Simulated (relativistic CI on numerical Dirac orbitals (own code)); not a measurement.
Radial Dirac CI calculation of Fm XXXVII: levels, rates and radial parameters.

Command:

```sh
python run_levels.py task.json out
```

Input:

```
atom Fm  Z=100  charge=36  electrons=64
nucleus A=257  rms_radius_fm=5.8852
hamiltonian dirac-coulomb  breit=on  qed=on  c_scale=1
orbitals kli  potential=per-configuration
slater_scale 1
correlation none
mixing on
configurations
  [Kr] 4d10 4f14 5s2 5p2
  [Kr] 4d10 4f14 5s 5p3
  [Kr] 4d10 4f14 5s2 5p 5d
  [Kr] 4d10 4f14 5p4
  [Kr] 4d10 4f14 5s2 5d2
  [Kr] 4d10 4f14 5s 5p2 5d
  [Kr] 4d10 4f14 5s2 5p 5f
  [Kr] 4d10 4f14 5s2 5p 5g
  [Kr] 4d10 4f14 5s 5p2 5f
  [Kr] 4d10 4f14 5p2 5d2
  [Kr] 4d10 4f14 5s2 5f2
  [Kr] 4d10 4f12 5s2 5p4
  [Kr] 4d10 4f13 5s2 5p3
  [Kr] 4d10 4f14 5p3 5d
  [Kr] 4d10 4f14 5s 5p 5d2
  [Kr] 4d10 4f14 5s 5p2 5g
  [Kr] 4d10 4f14 5s2 5d 5f
  [Kr] 4d10 4f13 5s 5p4
  [Kr] 4d10 4f14 5s2 5p 6s
  [Kr] 4d10 4f14 5s2 5d 6s
end
```

Hardware: one thread of Intel Xeon Platinum 8175M, on a shared host. Rates were computed among at most 500 levels.

(1) How large is the problem, and how long does it take?

Answers

(1) 792 determinants at the lowest M give 792 levels; 148 SCF iterations in all; about 6.4 s of CPU and 0.13 GiB at the peak.
